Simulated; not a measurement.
`[CH3][AlH][BH]O` and `CC[BH][AlH][CH3]` differ in one atom or group.

PBE0-D4/def2-TZVP geometries, multiplicity 1. Each molecule was computed in one conformer, which needn't be the lowest.

```tsv
property	`[CH3][AlH][BH]O`
HOMO–LUMO gap (ωB97M-V/def2-TZVPP) / eV	8.60
size of the dipole moment (ωB97M-V/def2-TZVPP) / D	1.75
LUMO energy (PBE0/def2-TZVPP) / eV	-2.08
LUMO energy (B3LYP/def2-TZVPP) / eV	-2.28
HOMO–LUMO gap (PBE0/def2-TZVPP) / eV	4.71
HOMO–LUMO gap (B3LYP/def2-TZVPP) / eV	4.35
```

Q: Give the same properties after the change, and the shifts. (Estimate.)

A: Computed: 
```csv
property,`CC[BH][AlH][CH3]`,shift
HOMO–LUMO gap (ωB97M-V/def2-TZVPP) / eV,9.12,0.52
size of the dipole moment (ωB97M-V/def2-TZVPP) / D,1.14,-0.61
LUMO energy (PBE0/def2-TZVPP) / eV,-1.62,0.46
LUMO energy (B3LYP/def2-TZVPP) / eV,-1.80,0.48
HOMO–LUMO gap (PBE0/def2-TZVPP) / eV,5.11,0.40
HOMO–LUMO gap (B3LYP/def2-TZVPP) / eV,4.76,0.41
```

With PBE0 the HOMO rises by 0.06 eV and the LUMO rises by 0.46 eV, so the gap widens by about 0.40 eV. PBE moves the HOMO by 0.03 eV and ωB97M-V by 0.06 eV. Dipoles are sizes alone; their direction can turn.

B3LYP here is the variant with VWN-RPA as its local correlation; programs differ in this.

Positive LUMOs are unbound, so they and the gaps depend on the basis.

Wall times of runs on species here (10 to 15 atoms): PBE0-D4/def2-TZVPP single point (2 runs), 3.3 to 4.1 s each on 2 to 4 threads; B97M-V/def2-TZVPP single point, 11 s on 2 threads; PBE0-D4/def2-TZVP vibrational analysis, 2.4 min on 2 threads; PBE0-D4/def2-TZVP relaxation (2 runs), 93 s to 4.4 min each on 2 to 4 threads. The processor was Arm Neoverse V1. The hosts were shared, so the times are rough. The program was a development build.
